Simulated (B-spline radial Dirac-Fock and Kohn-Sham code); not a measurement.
# EELS cross sections of the Ba M2 edge

System: the free barium atom, configuration [Xe] 6s2. Calculated with a radial finite-basis atomic code, using the first Born approximation with generalised oscillator strengths from a Dirac-Hartree-Slater potential (longitudinal and transverse terms; continuum final states only, so no white lines or fine structure). The edge is taken at 1137.0 eV (tabulated value).

Generalised oscillator strength df/dE of the whole subshell in 10⁻³ per eV, against momentum transfer:

| q (1/a₀) | 1 eV above | 15 eV above | 30 eV above | 300 eV above |
| --- | --- | --- | --- | --- |
| 0.0400 | 0.897 | 0.892 | 0.871 | 0.710 |
| 0.0527 | 0.897 | 0.892 | 0.871 | 0.710 |
| 0.0695 | 0.897 | 0.892 | 0.871 | 0.710 |
| 0.0916 | 0.896 | 0.892 | 0.871 | 0.711 |
| 0.121 | 0.896 | 0.892 | 0.872 | 0.711 |
| 0.159 | 0.896 | 0.893 | 0.872 | 0.711 |
| 0.210 | 0.896 | 0.894 | 0.873 | 0.711 |
| 0.277 | 0.895 | 0.896 | 0.875 | 0.711 |
| 0.365 | 0.894 | 0.900 | 0.879 | 0.712 |
| 0.481 | 0.893 | 0.905 | 0.884 | 0.713 |
| 0.634 | 0.890 | 0.915 | 0.894 | 0.716 |
| 0.836 | 0.886 | 0.932 | 0.911 | 0.720 |
| 1.10 | 0.878 | 0.959 | 0.940 | 0.727 |
| 1.45 | 0.864 | 1.00 | 0.985 | 0.739 |
| 1.91 | 0.840 | 1.07 | 1.05 | 0.760 |
| 2.52 | 0.801 | 1.16 | 1.15 | 0.794 |
| 3.33 | 0.738 | 1.25 | 1.25 | 0.848 |
| 4.39 | 0.646 | 1.28 | 1.30 | 0.916 |
| 5.78 | 0.527 | 1.16 | 1.19 | 0.949 |
| 7.62 | 0.386 | 0.853 | 0.886 | 0.842 |
| 10.0 | 0.230 | 0.461 | 0.480 | 0.545 |
| 13.2 | 0.0936 | 0.168 | 0.176 | 0.226 |
| 17.5 | 0.0246 | 0.0398 | 0.0416 | 0.0567 |
| 23.0 | 0.00462 | 0.00619 | 0.00637 | 0.00894 |
| 30.3 | 0.000713 | 0.000770 | 0.000783 | 0.00106 |
| 40.0 | 0.000180 | 0.000179 | 0.000183 | 0.000229 |

As q goes to zero the values tend to the optical oscillator strength. At 300 eV above the edge the largest value on this grid is at q = 5.78 per a₀; a free electron at rest would take up the loss of 1437 eV at q = 10.3 per a₀, where the Bethe ridge forms once the loss is well above the edge energy.
